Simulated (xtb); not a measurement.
Input for xtb:
```
$ xtb mol.xyz --gfn 1 --uhf 1 --etemp 3000 --json

# file mol.xyz
20

C     -3.20383935     0.98605539     1.13980443
O     -2.08068920     0.16708962     0.94715693
C     -1.59411649     0.10472269    -0.32481753
C     -0.30965414    -0.59017706    -0.51748175
C     -0.17951966    -1.20651606    -1.90600350
O      0.77553047     0.38391117    -0.33977043
C      1.90906018    -0.04632216     0.20807192
C      2.90133935     1.08519261     0.33516714
O      2.11798786    -1.18148283     0.54726904
H     -4.05823285     0.62825410     0.55457970
H     -2.99213256     2.02298982     0.85692823
H     -3.44547922     0.93913629     2.20016232
H     -1.95606977     0.81447292    -1.05131116
H     -0.17519709    -1.35079682     0.26041720
H     -0.96891572    -1.93665837    -2.05785955
H      0.78356999    -1.70192818    -1.99899476
H     -0.25679782    -0.43217717    -2.66528802
H      2.38820189     2.00175577     0.60965457
H      3.38507604     1.23353705    -0.62826675
H      3.65372438     0.82753810     1.07428992
```

Q: What does this run give for the Mulliken partial charges (not CM5) in atom order, total energy (a free energy at this electronic temperature), dipole moment?

A: 
```yaml
partial_charges_in_atom_order: C1 0.17, O2 -0.39, C3 0.13, C4 0.22, C5 -0.10, O6 -0.43, C7 0.59, C8 -0.12, O9 -0.54, H10 0.03, H11 0.03, H12 0.04, H13 0.02, H14 0.06, H15 0.03, H16 0.05, H17 0.04, H18 0.06, H19 0.06, H20 0.06
total energy (a free energy at this electronic temperature): -32.668362 Ha
dipole_moment: 4.62 D
```
